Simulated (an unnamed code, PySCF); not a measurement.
C₂H₉NO₂SSi (SMILES CN(C)[Si](O)(O)S), singlet, at a GFN2-xTB geometry. Base run: CASSCF(6,4)/STO-3G in PySCF.

Here is a job for PySCF.
```python
from pyscf import gto, scf, mcscf
import numpy

mol = gto.M(
    atom='''
C    -1.641866    0.219890   -1.631199
N    -1.276325   -0.167076   -0.287915
C    -2.308299    0.126503    0.677062
Si    0.368465   -0.370030    0.144044
O     1.148375   -1.317504   -0.915770
O     0.297456   -0.953515    1.662690
S     1.628138    1.381371    0.062360
H    -0.834330   -0.022732   -2.316558
H    -1.844264    1.294853   -1.698636
H    -2.543010   -0.319588   -1.935684
H    -3.226499   -0.395855    0.396511
H    -2.524220    1.200319    0.724866
H    -1.989656   -0.217400    1.655128
H     0.781206   -2.163084   -1.160491
H     1.109042   -1.118000    2.135949
H     0.931623    2.079298    0.949418
''',
    basis='sto-3g',
    charge=0,
    spin=0,
    verbose=4,
)

mf = scf.RHF(mol)
mf.kernel()
mc = mcscf.CASSCF(mf, 4, 6)
mc.fix_spin_(ss=0.0)
mc.kernel()
occ = numpy.linalg.eigvalsh(mc.fcisolver.make_rdm1(mc.ci, mc.ncas, mc.nelecas))[::-1]
ss = mc.fcisolver.spin_square(mc.ci, mc.ncas, mc.nelecas)[0]
print('natural occupations', occ.round(4), ' <S^2>', round(ss, 4))
```

Programs used: unnamed code, PySCF; a row that names a program was run with it.

The base run was repeated with changes; each row names its change, and settings that it needs were set with it.

```tsv
change	ΔE vs base (kcal/mol)	natural occupations	<S^2> of the state
base	0.000	2.00 2.00 1.98 0.02	0.00
active space = 8 electrons, 7 orbitals	-25.84	2.00 1.98 1.98 1.98 0.03 0.02 0.02	0.00
correction = SC-NEVPT2	-164.2	2.00 2.00 1.98 0.02	0.00
solver = newton	0.000	2.00 2.00 1.98 0.02	0.00
code = unnamed	0.022	-	-
orbitals = fixed (CASCI)	[?]	2.00 2.00 1.99 0.01	0.00
active space = 10 electrons, 9 orbitals	-35.06	1.99 1.99 1.98 1.98 1.97 0.03 0.02 0.02 0.02	0.00
orbitals = fixed (CASCI); correction = SC-NEVPT2	-163.7	2.00 2.00 1.99 0.01	0.00
conv_tol = 1e-5	0.020	2.00 2.00 1.98 0.02	0.00
active space = 2 electrons, 2 orbitals	[?]	[?]	0.00
active space = 6 electrons, 8 orbitals	[?]	[?]	0.00
```

### Question
Complete the blanks.

### Answer

- orbitals = fixed (CASCI), ΔE vs base (kcal/mol): 5.13
- active space = 2 electrons, 2 orbitals, ΔE vs base (kcal/mol): 0.81
- active space = 2 electrons, 2 orbitals, natural occupations: 1.98 0.02
- active space = 6 electrons, 8 orbitals, ΔE vs base (kcal/mol): -19.73
- active space = 6 electrons, 8 orbitals, natural occupations: 1.99 1.98 1.98 0.03 0.02 0.01 0.00 0.00

Active orbitals are taken around the Fermi level unless the row says otherwise; CASSCF can end in different local minima, and two programs can end on different orbitals. State-averaged rows give the lowest state.
